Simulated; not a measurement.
# Nudged elastic band run: CH$_{7}$BClNO

Input file:

```yaml
crystal:
  periodic: [false, false, false]
  atoms:
    - { symbol: B, position_ang: [-0.050124, 0.456553, 0.204885] }
    - { symbol: C, position_ang: [0.000576, 0.523433, 1.778872] }
    - { symbol: H, position_ang: [-0.967597, 0.347465, 2.240264] }
    - { symbol: H, position_ang: [0.693248, -0.224192, 2.156526] }
    - { symbol: H, position_ang: [0.365306, 1.4898, 2.115643] }
    - { symbol: Cl, position_ang: [1.429692, 0.835244, -0.741015] }
    - { symbol: "N", position_ang: [-1.189016, 0.097954, -0.519045] }
    - { symbol: H, position_ang: [-2.0761, -0.018726, -0.08044] }
    - { symbol: H, position_ang: [-1.228897, 0.125056, -1.514615] }
    - { symbol: O, position_ang: [-0.088898, -2.992326, 0.426972] }
    - { symbol: H, position_ang: [-0.476069, -2.317813, -0.115821] }
    - { symbol: H, position_ang: [-0.737123, -3.188848, 1.089473] }
basis:
  gaussian: { orbitals: "6-31G*" }
hamiltonian:
  xc: hf
neb:
  order_check: false
  images: 9
  f_tol: 0.05
  max_iterations: 60
  final_atoms:
    - { symbol: B, position_ang: [-0.11293012, -0.76907763, -1.26952174] }
    - { symbol: C, position_ang: [-0.05364042, -0.14573423, 2.97148855] }
    - { symbol: H, position_ang: [-1.08144963, -0.45068014, 3.14024569] }
    - { symbol: H, position_ang: [0.50989236, -0.26662142, 3.88896185] }
    - { symbol: H, position_ang: [-0.03096443, 0.89498855, 2.66823396] }
    - { symbol: Cl, position_ang: [1.24770315, -0.38479356, -2.36563088] }
    - { symbol: "N", position_ang: [-1.21154605, 0.0975759, -1.23992351] }
    - { symbol: H, position_ang: [-2.00564897, -0.03285774, -0.65317027] }
    - { symbol: H, position_ang: [-1.25602161, 0.91544852, -1.8044236] }
    - { symbol: O, position_ang: [0.00885331, -1.89279167, -0.526518] }
    - { symbol: H, position_ang: [-0.72972624, -2.0746929, 0.03707942] }
    - { symbol: H, position_ang: [0.39047666, -0.75716368, 2.19487753] }
  initial_path:
    images:
      - { positions_ang: [[-0.050124, 0.456553, 0.204885], [0.000576, 0.523433, 1.778872], [-0.967597, 0.347465, 2.240264], [0.693248, -0.224192, 2.156526], [0.365306, 1.4898, 2.115643], [1.429692, 0.835244, -0.741015], [-1.189016, 0.097954, -0.519045], [-2.0761, -0.018726, -0.08044], [-1.228897, 0.125056, -1.514615], [-0.088898, -2.992326, 0.426972], [-0.476069, -2.317813, -0.115821], [-0.737123, -3.188848, 1.089473]] }
      - { positions_ang: [[-0.0420679, 0.36571474, 0.16304589], [-0.00141918, 0.42323388, 1.81221481], [-0.97433936, 0.21666684, 2.25615486], [0.70958192, -0.31263886, 2.18982473], [0.33193369, 1.4021815, 2.15360665], [1.46381214, 0.67438467, -0.7798161], [-1.22160139, 0.0708799, -0.57096335], [-2.06113781, -0.18865588, -0.19861769], [-1.30720953, 0.25331246, -1.49478886], [-0.10923081, -2.71478855, 0.4518785], [-0.49703964, -2.28912226, -0.12975288], [-0.61628414, -2.76756845, 1.18891244]] }
      - { positions_ang: [[-0.0340118, 0.27487648, 0.12120678], [-0.00341435, 0.32303477, 1.84555762], [-0.98108172, 0.08586869, 2.27204572], [0.72591583, -0.40108572, 2.22312346], [0.29856138, 1.314563, 2.19157031], [1.49793227, 0.51352535, -0.8186172], [-1.25418677, 0.0438058, -0.62288171], [-2.04617562, -0.35858575, -0.31679537], [-1.38552206, 0.38156891, -1.47496272], [-0.12956361, -2.4372511, 0.47678499], [-0.51801028, -2.26043152, -0.14368475], [-0.49544528, -2.3462889, 1.28835188]] }
      - { positions_ang: [[-0.0259557, 0.18403823, 0.07936767], [-0.00540953, 0.22283565, 1.87890043], [-0.98782408, -0.04492947, 2.28793658], [0.74224975, -0.48953258, 2.25642219], [0.26518908, 1.2269445, 2.22953396], [1.53205241, 0.35266602, -0.8574183], [-1.28677216, 0.0167317, -0.67480006], [-2.03121343, -0.52851563, -0.43497306], [-1.46383458, 0.50982537, -1.45513658], [-0.14989642, -2.15971365, 0.50169149], [-0.53898092, -2.23174079, -0.15761663], [-0.37460641, -1.92500936, 1.38779132]] }
      - { positions_ang: [[-0.01789959, 0.09319997, 0.03752855], [-0.0074047, 0.12263654, 1.91224324], [-0.99456644, -0.17572762, 2.30382744], [0.75858366, -0.57797944, 2.28972092], [0.23181677, 1.139326, 2.26749761], [1.56617255, 0.1918067, -0.8962194], [-1.31935755, -0.0103424, -0.72671841], [-2.01625124, -0.6984455, -0.55315075], [-1.54214711, 0.63808182, -1.43531043], [-0.17022922, -1.88217621, 0.52659798], [-0.55995156, -2.20305005, -0.17154851], [-0.25376755, -1.50372981, 1.48723076]] }
      - { positions_ang: [[-0.00984349, 0.00236171, -0.00431056], [-0.00939988, 0.02243742, 1.94558605], [-1.00130881, -0.30652578, 2.3197183], [0.77491758, -0.6664263, 2.32301965], [0.19844446, 1.0517075, 2.30546127], [1.60029268, 0.03094737, -0.9350205], [-1.35194293, -0.0374165, -0.77863677], [-2.00128906, -0.86837538, -0.67132843], [-1.62045964, 0.76633828, -1.41548429], [-0.19056203, -1.60463876, 0.55150448], [-0.5809222, -2.17435931, -0.18548039], [-0.13292869, -1.08245026, 1.5866702]] }
      - { positions_ang: [[-0.03046082, -0.15192616, -0.25735279], [-0.01824799, -0.01119691, 2.15076655], [-1.01733697, -0.33535665, 2.48382377], [0.72191253, -0.58646532, 2.63620809], [0.15256268, 1.02036371, 2.37801581], [1.52977477, -0.05220082, -1.22114258], [-1.32386356, -0.01041802, -0.87089411], [-2.00216104, -0.70127185, -0.6676968], [-1.54757203, 0.79616033, -1.49327215], [-0.15067896, -1.66226934, 0.33589998], [-0.61068301, -2.15442603, -0.14096843], [-0.02824762, -1.01739295, 1.70831167]] }
      - { positions_ang: [[-0.05107814, -0.30621402, -0.51039503], [-0.02709609, -0.04483124, 2.35594705], [-1.03336514, -0.36418753, 2.64792925], [0.66890749, -0.50650435, 2.94939653], [0.1066809, 0.98901992, 2.45057035], [1.45925687, -0.135349, -1.50726465], [-1.29578418, 0.01658046, -0.96315146], [-2.00303302, -0.53416832, -0.66406517], [-1.47468443, 0.82598238, -1.57106002], [-0.11079589, -1.71989992, 0.12029549], [-0.64044381, -2.13449275, -0.09645647], [0.07643345, -0.95233563, 1.82995313]] }
      - { positions_ang: [[-0.07169547, -0.46050189, -0.76343726], [-0.0359442, -0.07846557, 2.56112755], [-1.0493933, -0.3930184, 2.81203473], [0.61590245, -0.42654337, 3.26258497], [0.06079913, 0.95767613, 2.52312489], [1.38873896, -0.21849719, -1.79338673], [-1.2677048, 0.04357894, -1.05540881], [-2.003905, -0.3670648, -0.66043353], [-1.40179682, 0.85580442, -1.64884788], [-0.07091283, -1.7775305, -0.09530901], [-0.67020462, -2.11455947, -0.05194451], [0.18111452, -0.88727831, 1.9515946]] }
      - { positions_ang: [[-0.09231279, -0.61478976, -1.0164795], [-0.04479231, -0.1120999, 2.76630805], [-1.06542147, -0.42184927, 2.97614021], [0.5628974, -0.3465824, 3.57577341], [0.01491735, 0.92633234, 2.59567942], [1.31822105, -0.30164537, -2.0795088], [-1.23962543, 0.07057742, -1.14766616], [-2.00477698, -0.19996127, -0.6568019], [-1.32890922, 0.88562647, -1.72663574], [-0.03102976, -1.83516109, -0.3109135], [-0.69996543, -2.09462619, -0.00743254], [0.28579559, -0.822221, 2.07323606]] }
      - { positions_ang: [[-0.11293012, -0.76907763, -1.26952174], [-0.05364042, -0.14573423, 2.97148855], [-1.08144963, -0.45068014, 3.14024569], [0.50989236, -0.26662142, 3.88896185], [-0.03096443, 0.89498855, 2.66823396], [1.24770315, -0.38479356, -2.36563088], [-1.21154605, 0.0975759, -1.23992351], [-2.00564897, -0.03285774, -0.65317027], [-1.25602161, 0.91544852, -1.8044236], [0.00885331, -1.89279167, -0.526518], [-0.72972624, -2.0746929, 0.03707942], [0.39047666, -0.75716368, 2.19487753]] }
```

Command:

```bash
$ dft run input.yaml --threads 1 --pin off --max-ram 2048MiB --backend cpu --events-out ev --progress --plain --runs-dir out
```

Output, in part (warnings, iteration lines, the closing report on the highest movable image, with atoms numbered from 0):

```
NEB end point (image 0): max|allowed force component| = 2.295e-2 eV/Å (the criterion of neb.relax_end_points is 1.000e-2)
NEB end point (image 10): max|allowed force component| = 2.318e-2 eV/Å (the criterion of neb.relax_end_points is 1.000e-2)
NEB iter   1: max|band force component| = 3.602e1 eV/Å  barrier→ = 6.4822 eV  barrier← = 7.8278 eV  Δτ_max = 0.2000 Å  (371 SCF iters)
NEB iter   2: max|band force component| = 3.459e0 eV/Å  barrier→ = 4.1082 eV  barrier← = 5.4538 eV  Δτ_max = 0.2000 Å  (297 SCF iters)
NEB iter   3: max|band force component| = 4.369e0 eV/Å  barrier→ = 3.4771 eV  barrier← = 4.8227 eV  Δτ_max = 0.1032 Å  (280 SCF iters)
NEB iter   4: max|band force component| = 2.303e0 eV/Å  barrier→ = 3.1801 eV  barrier← = 4.5257 eV  Δτ_max = 0.1052 Å  (284 SCF iters)
NEB iter   5: max|band force component| = 2.501e0 eV/Å  barrier→ = 2.8395 eV  barrier← = 4.1851 eV  Δτ_max = 0.0506 Å  (284 SCF iters)
NEB iter   6: max|band force component| = 2.514e0 eV/Å  barrier→ = 2.5482 eV  barrier← = 3.8938 eV  Δτ_max = 0.0502 Å  (288 SCF iters)
NEB iter   7: max|band force component| = 1.568e0 eV/Å  barrier→ = 2.2752 eV  barrier← = 3.6208 eV  Δτ_max = 0.1003 Å  (290 SCF iters)
NEB iter   8: max|band force component| = 1.092e0 eV/Å  barrier→ = 1.8673 eV  barrier← = 3.2129 eV  Δτ_max = 0.1002 Å  (284 SCF iters)
NEB iter   9: max|band force component| = 5.103e-1 eV/Å  barrier→ = 2.0075 eV  barrier← = 3.3531 eV  Δτ_max = 0.1985 Å  (278 SCF iters)
NEB iter  10: max|band force component| = 1.809e0 eV/Å  barrier→ = 2.0124 eV  barrier← = 3.3580 eV  CI = image 4  Δτ_max = 0.2000 Å  (288 SCF iters)
NEB iter  11: max|band force component| = 2.281e0 eV/Å  barrier→ = 2.6380 eV  barrier← = 3.9836 eV  CI = image 4  Δτ_max = 0.0988 Å  (286 SCF iters)
NEB iter  12: max|band force component| = 2.031e0 eV/Å  barrier→ = 2.6646 eV  barrier← = 4.0102 eV  CI = image 4  Δτ_max = 0.1990 Å  (278 SCF iters)
NEB iter  13: max|band force component| = 8.292e-1 eV/Å  barrier→ = 2.8135 eV  barrier← = 4.1591 eV  CI = image 4  Δτ_max = 0.1172 Å  (279 SCF iters)
NEB iter  14: max|band force component| = 3.610e-1 eV/Å  barrier→ = 2.7677 eV  barrier← = 4.1133 eV  CI = image 4  Δτ_max = 0.1208 Å  (270 SCF iters)
NEB iter  15: max|band force component| = 2.103e-1 eV/Å  barrier→ = 2.7347 eV  barrier← = 4.0803 eV  CI = image 4  Δτ_max = 0.1215 Å  (268 SCF iters)
NEB iter  16: max|band force component| = 3.372e-1 eV/Å  barrier→ = 2.7200 eV  barrier← = 4.0656 eV  CI = image 4  Δτ_max = 0.0456 Å  (274 SCF iters)
NEB iter  17: max|band force component| = 2.239e-1 eV/Å  barrier→ = 2.7117 eV  barrier← = 4.0574 eV  CI = image 4  Δτ_max = 0.0346 Å  (279 SCF iters)
NEB iter  18: max|band force component| = 1.177e-1 eV/Å  barrier→ = 2.7067 eV  barrier← = 4.0523 eV  CI = image 4  Δτ_max = 0.0258 Å  (283 SCF iters)
NEB iter  19: max|band force component| = 9.008e-2 eV/Å  barrier→ = 2.7057 eV  barrier← = 4.0513 eV  CI = image 4  Δτ_max = 0.0344 Å  (272 SCF iters)
NEB iter  20: max|band force component| = 7.562e-2 eV/Å  barrier→ = 2.7051 eV  barrier← = 4.0507 eV  CI = image 4  Δτ_max = 0.0447 Å  (273 SCF iters)
NEB iter  21: max|band force component| = 1.174e-1 eV/Å  barrier→ = 2.7047 eV  barrier← = 4.0503 eV  CI = image 4  Δτ_max = 0.0139 Å  (239 SCF iters)
NEB iter  22: max|band force component| = 8.944e-2 eV/Å  barrier→ = 2.7045 eV  barrier← = 4.0501 eV  CI = image 4  Δτ_max = 0.0175 Å  (225 SCF iters)
NEB iter  23: max|band force component| = 3.017e-2 eV/Å  barrier→ = 2.7044 eV  barrier← = 4.0500 eV  CI = image 4  Δτ_max = 0.0000 Å  (548 SCF iters)
Total energy: -17834.69150791 eV, -655.4128241276 hartree
Atom 0 at    -0.042764    -0.448569     0.027656 Å, force     0.012819     0.007462    -0.002039 eV/Å
Atom 1 at    -0.131549    -0.047815     1.846699 Å, force     0.005533    -0.002346    -0.008232 eV/Å
Atom 2 at    -1.087405    -0.192751     2.346202 Å, force     0.000333    -0.001353     0.001091 eV/Å
Atom 3 at     0.674596    -0.280147     2.538957 Å, force     0.000428     0.000382    -0.000273 eV/Å
Atom 4 at    -0.042631     1.007821     1.628839 Å, force    -0.002284    -0.000619     0.001729 eV/Å
Atom 5 at     1.484897     0.275372    -0.657828 Å, force    -0.009451    -0.005079     0.003936 eV/Å
Atom 6 at    -1.282090    -0.100675    -0.643811 Å, force     0.011437    -0.004824    -0.002336 eV/Å
Atom 7 at    -2.119320    -0.034765    -0.104127 Å, force    -0.003040     0.000654    -0.001502 eV/Å
Atom 8 at    -1.236820     0.640193    -1.309692 Å, force    -0.007920     0.003427     0.002828 eV/Å
Atom 9 at     0.129032    -1.966589     0.242479 Å, force    -0.002520    -0.003208     0.003722 eV/Å
Atom 10 at    -0.635486    -2.414230    -0.107587 Å, force     0.001113     0.001160    -0.001471 eV/Å
Atom 11 at    -0.035462    -1.304246     1.233913 Å, force    -0.006448     0.004344     0.002547 eV/Å
Dipole moment:    -0.766871    -0.118243     0.372962 e Å
```

The run converged. Neighbouring images differ by up to 2.7 eV, so the band resolves the path poorly. A vibrational analysis at the climbing image gives one clearly imaginary mode, 2006i cm⁻¹: a first-order saddle point. The orbitals stay closed-shell, which can raise the energy where a bond breaks towards radicals; this wasn't checked here.

Final band (atoms are numbered from 1 in the order of the input):

```json
{"image": "0", "path coordinate (Å)": "0.00", "energy (eV)": "0.00", "B1–C2 (Å)": "1.58", "O10–H12 (Å)": "0.95", "B1–O10 (Å)": "3.46"}
{"image": "1", "path coordinate (Å)": "0.82", "energy (eV)": "0.02", "B1–C2 (Å)": "1.58", "O10–H12 (Å)": "0.95", "B1–O10 (Å)": "3.25"}
{"image": "2", "path coordinate (Å)": "1.64", "energy (eV)": "0.16", "B1–C2 (Å)": "1.58", "O10–H12 (Å)": "0.95", "B1–O10 (Å)": "2.65"}
{"image": "3", "path coordinate (Å)": "2.46", "energy (eV)": "0.80", "B1–C2 (Å)": "1.62", "O10–H12 (Å)": "0.95", "B1–O10 (Å)": "1.87"}
{"image": "4", "path coordinate (Å)": "3.28", "energy (eV)": "2.70", "B1–C2 (Å)": "1.86", "O10–H12 (Å)": "1.20", "B1–O10 (Å)": "1.54"}
{"image": "5", "path coordinate (Å)": "4.04", "energy (eV)": "0.03", "B1–C2 (Å)": "2.48", "O10–H12 (Å)": "1.78", "B1–O10 (Å)": "1.37"}
{"image": "6", "path coordinate (Å)": "4.80", "energy (eV)": "-1.03", "B1–C2 (Å)": "2.98", "O10–H12 (Å)": "2.20", "B1–O10 (Å)": "1.35"}
{"image": "7", "path coordinate (Å)": "5.56", "energy (eV)": "-1.29", "B1–C2 (Å)": "3.41", "O10–H12 (Å)": "2.64", "B1–O10 (Å)": "1.35"}
{"image": "8", "path coordinate (Å)": "6.31", "energy (eV)": "-1.34", "B1–C2 (Å)": "3.82", "O10–H12 (Å)": "3.00", "B1–O10 (Å)": "1.35"}
{"image": "9", "path coordinate (Å)": "7.07", "energy (eV)": "-1.34", "B1–C2 (Å)": "4.08", "O10–H12 (Å)": "3.02", "B1–O10 (Å)": "1.35"}
{"image": "10", "path coordinate (Å)": "7.83", "energy (eV)": "-1.35", "B1–C2 (Å)": "4.29", "O10–H12 (Å)": "2.97", "B1–O10 (Å)": "1.35"}
```

The run took 8.2 min on 1 thread of Arm Neoverse V1, with other jobs on the host, peak memory 0.18 GiB.
